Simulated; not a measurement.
## Nudged elastic band run: CH5ClSi2

Input:

```yaml
crystal:
  periodic: [false, false, false]
  atoms:
    - { symbol: Si, position_ang: [-0.229693, 0.630761, -1.483681] }
    - { symbol: Si, position_ang: [0.820956, -0.330863, 0.360957] }
    - { symbol: C, position_ang: [-0.079325, -0.675076, 1.781605] }
    - { symbol: Cl, position_ang: [-1.776341, -0.338859, 1.928667] }
    - { symbol: H, position_ang: [0.776147, 0.814756, -2.555804] }
    - { symbol: H, position_ang: [-0.797822, 1.944894, -1.110802] }
    - { symbol: H, position_ang: [-1.308708, -0.257939, -1.968141] }
    - { symbol: H, position_ang: [2.256996, -0.666515, 0.367991] }
    - { symbol: H, position_ang: [0.33778, -1.121158, 2.679197] }
basis:
  gaussian: { orbitals: def2-SVP }
hamiltonian:
  xc: { name: BHLYP }
neb:
  order_check: false
  images: 5
  f_tol: 0.05
  max_iterations: 60
  initial_path: linear
  final_atoms:
    - { symbol: Si, position_ang: [-0.18156534, 0.65084734, -1.56362853] }
    - { symbol: Si, position_ang: [0.68718019, -0.30667463, 0.37872392] }
    - { symbol: C, position_ang: [-0.32992861, -0.59712205, 1.7310745] }
    - { symbol: Cl, position_ang: [0.16081966, -1.29727171, 3.23643564] }
    - { symbol: H, position_ang: [0.92217319, 0.77667164, -2.54346623] }
    - { symbol: H, position_ang: [-0.73881898, 1.99242537, -1.2775364] }
    - { symbol: H, position_ang: [-1.24759656, -0.20467511, -2.13271894] }
    - { symbol: H, position_ang: [2.11439555, -0.66747425, 0.45258093] }
    - { symbol: H, position_ang: [-1.38666909, -0.34672559, 1.71852411] }
```

Run as:

```bash
$ dft run input.yaml --threads 2 --pin off --max-ram 3072MiB --backend cpu --events-out ev --progress --plain --runs-dir out
```

Output, in part (warnings, iteration lines, the closing report on the highest movable image, with atoms numbered from 0):

```
NEB end point (image 0): max|allowed force component| = 7.277e-3 eV/Å (the criterion of neb.relax_end_points is 1.000e-2)
NEB end point (image 6): max|allowed force component| = 1.931e-3 eV/Å (the criterion of neb.relax_end_points is 1.000e-2)
NEB iter   1: max|band force component| = 1.520e0 eV/Å  barrier→ = 2.4724 eV  barrier← = 2.4376 eV  Δτ_max = 0.2000 Å  (210 SCF iters)
NEB iter   2: max|band force component| = 6.304e-1 eV/Å  barrier→ = 2.1592 eV  barrier← = 2.1243 eV  Δτ_max = 0.1979 Å  (155 SCF iters)
NEB iter   3: max|band force component| = 5.790e-1 eV/Å  barrier→ = 1.9213 eV  barrier← = 1.8865 eV  Δτ_max = 0.1765 Å  (158 SCF iters)
NEB iter   4: max|band force component| = 5.661e-1 eV/Å  barrier→ = 1.7721 eV  barrier← = 1.7373 eV  Δτ_max = 0.0595 Å  (161 SCF iters)
NEB iter   5: max|band force component| = 7.367e-1 eV/Å  barrier→ = 1.7642 eV  barrier← = 1.7294 eV  CI = image 3  Δτ_max = 0.1976 Å  (153 SCF iters)
NEB iter   6: max|band force component| = 9.430e-1 eV/Å  barrier→ = 1.6119 eV  barrier← = 1.5771 eV  CI = image 3  Δτ_max = 0.1972 Å  (156 SCF iters)
NEB iter   7: max|band force component| = 1.049e0 eV/Å  barrier→ = 1.5340 eV  barrier← = 1.4992 eV  CI = image 3  Δτ_max = 0.2000 Å  (152 SCF iters)
NEB iter   8: max|band force component| = 1.189e0 eV/Å  barrier→ = 1.6269 eV  barrier← = 1.5920 eV  CI = image 3  Δτ_max = 0.2000 Å  (152 SCF iters)
NEB iter   9: max|band force component| = 1.286e0 eV/Å  barrier→ = 1.8511 eV  barrier← = 1.8163 eV  CI = image 3  Δτ_max = 0.1988 Å  (158 SCF iters)
NEB iter  10: max|band force component| = 1.193e0 eV/Å  barrier→ = 2.2766 eV  barrier← = 2.2418 eV  CI = image 3  Δτ_max = 0.2000 Å  (154 SCF iters)
NEB iter  11: max|band force component| = 1.133e0 eV/Å  barrier→ = 2.6287 eV  barrier← = 2.5939 eV  CI = image 3  Δτ_max = 0.2000 Å  (159 SCF iters)
NEB iter  12: max|band force component| = 1.518e0 eV/Å  barrier→ = 3.2931 eV  barrier← = 3.2583 eV  CI = image 3  Δτ_max = 0.1014 Å  (159 SCF iters)
NEB iter  13: max|band force component| = 1.574e0 eV/Å  barrier→ = 3.3134 eV  barrier← = 3.2785 eV  CI = image 3  Δτ_max = 0.1002 Å  (160 SCF iters)
NEB iter  14: max|band force component| = 1.435e0 eV/Å  barrier→ = 3.1466 eV  barrier← = 3.1118 eV  CI = image 3  Δτ_max = 0.2000 Å  (162 SCF iters)
NEB iter  15: max|band force component| = 1.057e0 eV/Å  barrier→ = 2.7720 eV  barrier← = 2.7372 eV  CI = image 3  Δτ_max = 0.1986 Å  (166 SCF iters)
NEB iter  16: max|band force component| = 9.802e-1 eV/Å  barrier→ = 2.4882 eV  barrier← = 2.4534 eV  CI = image 3  Δτ_max = 0.2000 Å  (168 SCF iters)
NEB iter  17: max|band force component| = 7.149e-1 eV/Å  barrier→ = 2.2885 eV  barrier← = 2.2537 eV  CI = image 3  Δτ_max = 0.1001 Å  (165 SCF iters)
NEB iter  18: max|band force component| = 4.875e-1 eV/Å  barrier→ = 2.2073 eV  barrier← = 2.1725 eV  CI = image 3  Δτ_max = 0.0503 Å  (157 SCF iters)
NEB iter  19: max|band force component| = 5.958e-1 eV/Å  barrier→ = 2.1628 eV  barrier← = 2.1279 eV  CI = image 3  Δτ_max = 0.0501 Å  (162 SCF iters)
NEB iter  20: max|band force component| = 6.964e-1 eV/Å  barrier→ = 2.1299 eV  barrier← = 2.0951 eV  CI = image 3  Δτ_max = 0.1000 Å  (152 SCF iters)
NEB iter  21: max|band force component| = 9.526e-1 eV/Å  barrier→ = 2.0906 eV  barrier← = 2.0558 eV  CI = image 3  Δτ_max = 0.2000 Å  (152 SCF iters)
NEB iter  22: max|band force component| = 7.790e-1 eV/Å  barrier→ = 2.1772 eV  barrier← = 2.1423 eV  CI = image 3  Δτ_max = 0.1975 Å  (159 SCF iters)
NEB iter  23: max|band force component| = 7.833e-1 eV/Å  barrier→ = 2.1972 eV  barrier← = 2.1624 eV  CI = image 3  Δτ_max = 0.1642 Å  (163 SCF iters)
NEB iter  24: max|band force component| = 7.169e-1 eV/Å  barrier→ = 2.0675 eV  barrier← = 2.0326 eV  CI = image 3  Δτ_max = 0.2000 Å  (163 SCF iters)
NEB iter  25: max|band force component| = 4.486e-1 eV/Å  barrier→ = 2.1121 eV  barrier← = 2.0773 eV  CI = image 3  Δτ_max = 0.1580 Å  (161 SCF iters)
NEB iter  26: max|band force component| = 3.798e-1 eV/Å  barrier→ = 2.0914 eV  barrier← = 2.0565 eV  CI = image 3  Δτ_max = 0.1816 Å  (160 SCF iters)
NEB iter  27: max|band force component| = 5.540e-1 eV/Å  barrier→ = 2.0717 eV  barrier← = 2.0368 eV  CI = image 3  Δτ_max = 0.0905 Å  (159 SCF iters)
NEB iter  28: max|band force component| = 3.334e-1 eV/Å  barrier→ = 2.0523 eV  barrier← = 2.0175 eV  CI = image 3  Δτ_max = 0.0910 Å  (162 SCF iters)
NEB iter  29: max|band force component| = 2.357e-1 eV/Å  barrier→ = 2.0407 eV  barrier← = 2.0059 eV  CI = image 3  Δτ_max = 0.0909 Å  (161 SCF iters)
NEB iter  30: max|band force component| = 2.550e-1 eV/Å  barrier→ = 2.0299 eV  barrier← = 1.9951 eV  CI = image 3  Δτ_max = 0.0454 Å  (164 SCF iters)
NEB iter  31: max|band force component| = 2.747e-1 eV/Å  barrier→ = 2.0244 eV  barrier← = 1.9896 eV  CI = image 3  Δτ_max = 0.0227 Å  (161 SCF iters)
NEB iter  32: max|band force component| = 2.744e-1 eV/Å  barrier→ = 2.0221 eV  barrier← = 1.9873 eV  CI = image 3  Δτ_max = 0.0113 Å  (153 SCF iters)
NEB iter  33: max|band force component| = 2.270e-1 eV/Å  barrier→ = 2.0211 eV  barrier← = 1.9862 eV  CI = image 3  Δτ_max = 0.0113 Å  (136 SCF iters)
NEB iter  34: max|band force component| = 1.515e-1 eV/Å  barrier→ = 2.0201 eV  barrier← = 1.9852 eV  CI = image 3  Δτ_max = 0.0113 Å  (135 SCF iters)
NEB iter  35: max|band force component| = 1.134e-1 eV/Å  barrier→ = 2.0191 eV  barrier← = 1.9842 eV  CI = image 3  Δτ_max = 0.0113 Å  (134 SCF iters)
NEB iter  36: max|band force component| = 1.120e-1 eV/Å  barrier→ = 2.0185 eV  barrier← = 1.9837 eV  CI = image 3  Δτ_max = 0.0113 Å  (134 SCF iters)
NEB iter  37: max|band force component| = 1.114e-1 eV/Å  barrier→ = 2.0180 eV  barrier← = 1.9832 eV  CI = image 3  Δτ_max = 0.0227 Å  (135 SCF iters)
NEB iter  38: max|band force component| = 1.285e-1 eV/Å  barrier→ = 2.0167 eV  barrier← = 1.9819 eV  CI = image 3  Δτ_max = 0.0227 Å  (160 SCF iters)
NEB iter  39: max|band force component| = 1.345e-1 eV/Å  barrier→ = 2.0167 eV  barrier← = 1.9818 eV  CI = image 3  Δτ_max = 0.0226 Å  (146 SCF iters)
NEB iter  40: max|band force component| = 1.343e-1 eV/Å  barrier→ = 2.0158 eV  barrier← = 1.9809 eV  CI = image 3  Δτ_max = 0.0226 Å  (152 SCF iters)
NEB iter  41: max|band force component| = 1.314e-1 eV/Å  barrier→ = 2.0155 eV  barrier← = 1.9806 eV  CI = image 3  Δτ_max = 0.0226 Å  (149 SCF iters)
NEB iter  42: max|band force component| = 1.314e-1 eV/Å  barrier→ = 2.0151 eV  barrier← = 1.9803 eV  CI = image 3  Δτ_max = 0.0226 Å  (142 SCF iters)
NEB iter  43: max|band force component| = 1.221e-1 eV/Å  barrier→ = 2.0149 eV  barrier← = 1.9800 eV  CI = image 3  Δτ_max = 0.0226 Å  (136 SCF iters)
NEB iter  44: max|band force component| = 1.009e-1 eV/Å  barrier→ = 2.0146 eV  barrier← = 1.9798 eV  CI = image 3  Δτ_max = 0.0226 Å  (139 SCF iters)
NEB iter  45: max|band force component| = 9.558e-2 eV/Å  barrier→ = 2.0145 eV  barrier← = 1.9797 eV  CI = image 3  Δτ_max = 0.0226 Å  (136 SCF iters)
NEB iter  46: max|band force component| = 9.075e-2 eV/Å  barrier→ = 2.0144 eV  barrier← = 1.9795 eV  CI = image 3  Δτ_max = 0.0210 Å  (135 SCF iters)
NEB iter  47: max|band force component| = 1.207e-1 eV/Å  barrier→ = 2.0143 eV  barrier← = 1.9794 eV  CI = image 3  Δτ_max = 0.0064 Å  (136 SCF iters)
NEB iter  48: max|band force component| = 9.996e-2 eV/Å  barrier→ = 2.0142 eV  barrier← = 1.9794 eV  CI = image 3  Δτ_max = 0.0105 Å  (133 SCF iters)
NEB iter  49: max|band force component| = 6.128e-2 eV/Å  barrier→ = 2.0142 eV  barrier← = 1.9793 eV  CI = image 3  Δτ_max = 0.0055 Å  (136 SCF iters)
NEB iter  50: max|band force component| = 3.323e-2 eV/Å  barrier→ = 2.0142 eV  barrier← = 1.9793 eV  CI = image 3  Δτ_max = 0.0000 Å  (272 SCF iters)
Total energy: -29381.95959864 eV, -1079.7670994423 hartree
Atom 0 at    -0.127032     0.718535    -1.209830 Å, force     0.000952     0.001297     0.000094 eV/Å
Atom 1 at     0.421083    -1.483562    -0.318883 Å, force    -0.002727    -0.003565     0.001892 eV/Å
Atom 2 at    -0.108736    -0.864843     1.317102 Å, force     0.006681     0.009671    -0.010038 eV/Å
Atom 3 at    -0.348103    -1.878781     2.683976 Å, force    -0.001159    -0.005632     0.006320 eV/Å
Atom 4 at     0.938603     1.103381    -2.163561 Å, force     0.000203     0.000407     0.000236 eV/Å
Atom 5 at    -0.297193     1.798399    -0.204096 Å, force    -0.000493    -0.000208    -0.000213 eV/Å
Atom 6 at    -1.397242     0.594166    -1.970914 Å, force     0.000256    -0.000232    -0.000516 eV/Å
Atom 7 at     1.146030    -0.158592     0.238490 Å, force    -0.000412    -0.000212    -0.000785 eV/Å
Atom 8 at    -0.227420     0.171297     1.627705 Å, force    -0.003301    -0.001525     0.003010 eV/Å
Dipole moment:    -0.058148     0.200639     0.163520 e Å
```

The forces met the threshold. Neighbouring images differ by up to 1.4 eV, so the band resolves the path poorly. The order of the stationary point at the top wasn't checked.

Final band:

```json
{"image": "0", "path coordinate (Å)": "0.00", "energy (kJ/mol)": "0.0"}
{"image": "1", "path coordinate (Å)": "1.40", "energy (kJ/mol)": "38.1"}
{"image": "2", "path coordinate (Å)": "2.80", "energy (kJ/mol)": "153.5"}
{"image": "3", "path coordinate (Å)": "4.20", "energy (kJ/mol)": "194.3"}
{"image": "4", "path coordinate (Å)": "5.15", "energy (kJ/mol)": "173.7"}
{"image": "5", "path coordinate (Å)": "6.10", "energy (kJ/mol)": "42.3"}
{"image": "6", "path coordinate (Å)": "7.05", "energy (kJ/mol)": "3.4"}
```

The run took 6.4 min on 2 threads of Intel(R) Xeon(R) Platinum 8488C (Sapphire Rapids), with other jobs on the host, peak memory 0.21 GiB.
